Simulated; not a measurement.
All-electron atom: Hs III in [Rn] 5f14 6d4 7s1 7f1 (not the ground configuration). Method: Dirac Kohn-Sham, PBEsol, spin-unpolarised, spherical densities, finite nucleus; open shells fill j = l - 1/2 first; Fermi nuclear charge, rms radius 5.97 fm (estimated from 0.836 A^(1/3) + 0.57 fm); computed with a radial shooting solver on a logarithmic mesh with Libxc functionals.

Unscreened Slater integrals over Kohn-Sham orbitals (hartree). Large and small components are both included. Empty in this configuration: 6d5/2.

F0(7f5/2,7f5/2): 0.099860
F2(7f5/2,7f5/2): 0.051035
F4(7f5/2,7f5/2): 0.035406
F0(7f5/2,7s1/2): 0.13989
G3(7f5/2,7s1/2): 0.021694
F0(7f5/2,6d3/2): 0.14363
F2(7f5/2,6d3/2): 0.027306
G1(7f5/2,6d3/2): 0.021205
G3(7f5/2,6d3/2): 0.013323
F0(7f5/2,5f7/2): 0.14733
F2(7f5/2,5f7/2): 0.0099694
F4(7f5/2,5f7/2): 0.0033235
G2(7f5/2,5f7/2): 0.0020905
G4(7f5/2,5f7/2): 0.0016694
G6(7f5/2,5f7/2): 0.0013251
F0(7f5/2,6d5/2): 0.14311
F2(7f5/2,6d5/2): 0.028814
F4(7f5/2,6d5/2): 0.015108
G1(7f5/2,6d5/2): 0.023838
G3(7f5/2,6d5/2): 0.014941
G5(7f5/2,6d5/2): 0.010676
F0(7s1/2,7s1/2): 0.37504
F0(7s1/2,6d3/2): 0.41995
G2(7s1/2,6d3/2): 0.14162
F0(7s1/2,5f7/2): 0.47379
G3(7s1/2,5f7/2): 0.024383
F0(7s1/2,6d5/2): 0.41327
G2(7s1/2,6d5/2): 0.15636
F0(6d3/2,6d3/2): 0.51027
F2(6d3/2,6d3/2): 0.27416
F0(6d3/2,5f7/2): 0.63104
F2(6d3/2,5f7/2): 0.19940
G3(6d3/2,5f7/2): 0.069467
G5(6d3/2,5f7/2): 0.054763
F0(6d3/2,6d5/2): 0.49592
F2(6d3/2,6d5/2): 0.26581
G2(6d3/2,6d5/2): 0.26467
G4(6d3/2,6d5/2): 0.17789
F0(5f7/2,5f7/2): 1.1127
F2(5f7/2,5f7/2): 0.56312
F4(5f7/2,5f7/2): 0.37333
F6(5f7/2,5f7/2): 0.27654
F0(5f7/2,6d5/2): 0.60112
F2(5f7/2,6d5/2): 0.17905
F4(5f7/2,6d5/2): 0.089367
G1(5f7/2,6d5/2): 0.066456
G3(5f7/2,6d5/2): 0.057829
G5(5f7/2,6d5/2): 0.046044
F0(6d5/2,6d5/2): 0.48299
F2(6d5/2,6d5/2): 0.25972
F4(6d5/2,6d5/2): 0.17444

Time and hardware: the run behind this took 0.27 s of wall time on one thread (processor not recorded).
